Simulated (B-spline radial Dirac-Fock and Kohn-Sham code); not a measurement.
Ionisation of each subshell: Po⁴²⁺

System: polonium as Po⁴²⁺ in the configuration 1s2 2s2 2p6 3s2 3p6 3d10 4s2 4p6 4d6; nuclear rms radius 5.5628 fm (A = 209).

The computed values come from an atomic code on a B-spline grid: Dirac-Fock (average of configuration) total-energy differences with a finite nucleus, the Breit interaction including its frequency dependence, and self-energy and vacuum-polarisation corrections. No correlation. Energies are counted from the vacuum level.

All terms are in eV, carry their sign (relaxation lowers the binding energy) and add up to the binding energy; ⟨r⟩ is the mean radius of the orbital in the initial state.

| subshell | −ε (Koopmans) | relaxation | Breit | QED | binding energy | ⟨r⟩ (bohr) |
| --- | --- | --- | --- | --- | --- | --- |
| 1s | 95654.1 | -67.02 | -352.38 | -185.84 | 95048.9 | 0.016 |
| 2s | 18991.7 | -28.89 | -42.63 | -29.06 | 18891.2 | 0.065 |
| 2p1/2 | 18299.9 | -33.91 | -69.62 | -1.14 | 18195.2 | 0.053 |
| 2p3/2 | 15840.0 | -29.53 | -40.08 | -3.39 | 15767.0 | 0.062 |
| 3s | 6094.4 | -8.21 | -8.79 | -6.94 | 6070.5 | 0.166 |
| 3p1/2 | 5787.1 | -9.18 | -14.38 | -0.46 | 5763.1 | 0.157 |
| 3p3/2 | 5215.7 | -7.78 | -7.94 | -0.90 | ? | 0.173 |
| 3d3/2 | 4724.8 | -10.11 | -6.52 | 0.51 | 4708.6 | 0.150 |
| 3d5/2 | 4605.1 | -9.50 | -4.40 | 0.20 | 4591.4 | 0.155 |
| 4s | 2683.4 | -1.35 | -2.66 | -2.13 | 2677.3 | 0.343 |
| 4p1/2 | 2542.4 | -1.46 | -4.25 | -0.13 | 2536.6 | 0.339 |
| 4p3/2 | 2366.6 | -1.22 | -2.30 | -0.28 | 2362.8 | 0.363 |
| 4d | 2131.7 | -1.31 | -1.37 | 0.09 | 2129.1 | 0.360 |

Task: Which binding energy belongs in the row of 3p3/2?

Result: 5199.1 eV, the sum of the terms in that row (to rounding).

For the deepest level, K (1s), the Breit terms make up -0.371 % of the binding energy, QED -0.196 % and orbital relaxation -0.071 %.

Spin-orbit splittings: 2p 2428.2 eV, 3p 564.0 eV, 3d 117.3 eV, 4p 173.8 eV.

Going to the tabulated ground configuration of the next ion removes an electron from N4,5 (4d), computed at 2129.1 eV. NIST lists 2115 ± 4 eV as the ionisation energy of this species (theoretical), -14.09 eV from the computed value. Where a p, d or f shell is open in either ion the computed value averages over both j values and all terms, while the table refers to the lowest levels; that difference holds spin-orbit splitting (largest in heavy or highly charged ions), term energies where several electrons share open shells, and correlation, and it can reach 10 % or more.
